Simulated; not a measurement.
A set of 12 reactions (isomerisation), with CCSD(T)/CBS values in kJ/mol:

```
                                    reaction      ΔE
                     `C1=NCOC1` → `C1=NCCO1`   -32.5
`[OH][GeH]([OH])[SiH3]` → `O[SiH2][O][GeH3]`  -163.7
    `C[SiH](O)[SiH2]O` → `OC([SiH3])O[SiH3]`   253.3
                  `CC1OCCCO1` → `CCCCC(=O)O`  -121.9
    `C[Si](O)(O)[SiH3]` → `CO[SiH](O)[SiH3]`   101.0
                      `C=C(C)C=O` → `C#COCC`   182.0
 `CC(=O)/C=C(\O)C(C)C` → `CCC(C(C)=O)C(C)=O`    16.7
              `CC(=N)[SiH3]` → `CN1C[SiH2]1`    56.9
                 `Cc1nccnc1C` → `NNc1ccccc1`    78.8
 `CC(=O)/C=C(\O)C(C)C` → `CC(=O)CC(=O)C(C)C`    16.1
           `C/C=C/C(=O)OC` → `CC(=O)CC(C)=O`   -21.2
                   `C1=NCOC1` → `CC1(O)C=N1`    97.7
```

Gas-phase electronic energies from the program, PBE0-D4/def2-TZVP geometries. CCSD(T)/CBS adds triple-zeta CCSD(T) − MP2 to the extrapolated MP2 energy (def2 sets, frozen cores). Double bonds are as drawn, so ΔE can hold a change between cis and trans. Functionals use def2-TZVPP. B3LYP here is the variant with VWN-RPA as its local correlation; programs differ in this. For Ge outer-core shells are correlated without core-valence functions, which leaves a few kJ/mol of doubt a bond. Scalar relativity is left out up to krypton. Each species was taken in one conformer, which may not be the lowest.

Problem. Give the mean, mean absolute and largest difference (level minus CCSD(T)/CBS, kJ/mol) for: PBE-D4, r2SCAN-D4, PBE0-D4, B3LYP-D4, ωB97X-V, ωB97M-V, PBE, PBE0, HF/def2-TZVPP, MP2/def2-TZVPP, SCS-MP2/def2-TZVPP, CCSD(T)/def2-TZVPP, MP2/def2-QZVPP, MP2/CBS(def2). (Estimate.)

Solution. The program gave:
```json
{"level": "PBE-D4", "mean": "2.9", "mean absolute": "9.5", "largest": "30.1"}
{"level": "r2SCAN-D4", "mean": "2.4", "mean absolute": "6.2", "largest": "16.9"}
{"level": "PBE0-D4", "mean": "2.7", "mean absolute": "6.8", "largest": "16.3"}
{"level": "B3LYP-D4", "mean": "0.9", "mean absolute": "5.7", "largest": "-10.8"}
{"level": "ωB97X-V", "mean": "-1.7", "mean absolute": "4.8", "largest": "-13.1"}
{"level": "ωB97M-V", "mean": "-1.8", "mean absolute": "2.4", "largest": "-10.1"}
{"level": "PBE", "mean": "2.7", "mean absolute": "10.3", "largest": "30.3"}
{"level": "PBE0", "mean": "2.6", "mean absolute": "7.4", "largest": "16.5"}
{"level": "HF/def2-TZVPP", "mean": "-4.6", "mean absolute": "14.8", "largest": "-29.4"}
{"level": "MP2/def2-TZVPP", "mean": "-1.4", "mean absolute": "4.6", "largest": "-8.8"}
{"level": "SCS-MP2/def2-TZVPP", "mean": "-3.5", "mean absolute": "5.3", "largest": "11.1"}
{"level": "CCSD(T)/def2-TZVPP", "mean": "-0.1", "mean absolute": "3.0", "largest": "-8.9"}
{"level": "MP2/def2-QZVPP", "mean": "-1.5", "mean absolute": "5.7", "largest": "-11.2"}
{"level": "MP2/CBS(def2)", "mean": "-1.3", "mean absolute": "6.3", "largest": "-12.3"}
```

The largest T1 diagnostic in the set is 0.015, for `CC(=O)/C=C(\O)C(C)C` (customary mark 0.02).

CCSD(T)/CBS is a level of theory with its own doubt, and the functionals carry their triple-zeta basis error, so these figures describe this set and don't rank the functionals.

Wall times of runs on species here (10 to 21 atoms): PBE0-D4/def2-TZVPP single point (22 runs), 1.4 to 16 s each on 2 to 8 threads, plus one NVIDIA H100 GPU for 8 of the runs; r2SCAN-D4/def2-TZVPP single point (22 runs), 2.1 to 12 s each on 2 to 8 threads, plus one NVIDIA H100 GPU for 8 of the runs; wB97X-V/def2-TZVPP single point (22 runs), 2.9 to 16 s each on 2 to 8 threads, plus one NVIDIA H100 GPU for 8 of the runs; wB97M-V/def2-TZVPP single point (22 runs), 4.1 to 25 s each on 2 to 8 threads, plus one NVIDIA H100 GPU for 8 of the runs; PBE0-D4/def2-TZVP relaxation (22 runs), 13 to 71 s each on 2 to 8 threads, plus one NVIDIA H100 GPU for 8 of the runs; PBE0-D4/def2-TZVP vibrational analysis (12 runs), 80 s to 10 min each on 2 to 8 threads, plus one NVIDIA H100 GPU for one of the runs. They ran on various AMD EPYC, Arm Neoverse and Intel Xeon processors (where recorded). Some hosts and some GPUs were shared, so the times are rough. The program was a development build.
